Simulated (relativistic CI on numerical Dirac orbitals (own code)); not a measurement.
Hyperfine structure of Pa VII, mass number 231

Calculated at this level of theory: Dirac-Coulomb-Breit CI, separate exchange-only KLI orbitals for each configuration, model QED, unscaled Slater integrals (own radial code, finite nucleus).

CI space (outside the closed core [Xe] 4f14 5d10): 6s2 6p5, 6s 6p6, 6s2 6p4 6d, 6s2 6p4 5f, 6s2 6p4 6f, 6s 6p5 6d, 6s2 6p3 5f 6d, 6s2 6p4 7s, 6s2 6p4 6g, 6s2 6p4 7p, 6s 6p5 5f, 6s 6p4 5f2, 6s 6p5 6f. Double excitations out of closed p, d and f shells are left out; levels of such configurations are missing from the list, as are those of other unlisted configurations, and high levels can miss mixing partners.

Nuclear spin I = 3/2, μ = 1.99 μN, Q = -1.72 b (tables of Stone and Pyykkö). The electronic factors are computed for point nuclear moments, without core polarisation or the Bohr-Weisskopf and QED corrections.

| Level | E (eV) | A (MHz) | B (MHz) |
| --- | --- | --- | --- |
| 6s2 6p5 2P°_3/2 | 0.0000 | 6173 | 16400 |
| 6s2 6p5 2P°_1/2 | 9.8677 | 77970 |  |
| 6s2 6p4 5f 4F°_7/2 | 13.8892 | 2514 | 5350 |
| 6s2 6p4 5f 2G°_9/2 | 15.0129 | 2781 | 454 |
| 6s2 6p4 5f 4D°_1/2 | 15.0967 | 1181 |  |
| 6s2 6p4 5f 4G°_11/2 | 15.1611 | 2479 | -4530 |
| 6s2 6p4 5f 2F°_7/2 | 16.6767 | 1942 | 6340 |
| 6s2 6p4 5f 2F°_7/2 | 18.0569 | 719.8 | -6530 |

Levels with J = 0, under 50 % of one LS term, or S terms without an open s electron are left out. Small factors come from cancelling terms and can be off by tens of per cent or more.

At this charge configurations can still be misplaced by up to about 7 % of their energy. Levels and lines within the n = 5 or 6 shells can be off by up to 10 % or somewhat more, and those that change n by about 2 %, since core polarisation is missing. Levels that differ in their count of f electrons can be misplaced by several ten thousand cm⁻¹, since the correlation energy of f electrons is missing or only estimated; rates across such gaps can be off by orders of magnitude.

Q: Give the hyperfine levels of 6s2 6p5 2P°_1/2 relative to its centre of gravity.

A: With K = F(F + 1) − I(I + 1) − J(J + 1), E = AK/2: F = 1: -97460, F = 2: 58480 MHz.

LS names give the leading component of a level, which can be under half, so a name can repeat, a term be missing and a line seem to break the LS rules.

Time and hardware: the calculation behind this took 2.6 s of wall time on one thread of Arm Neoverse N1. The host was shared with other jobs, which can slow a run.
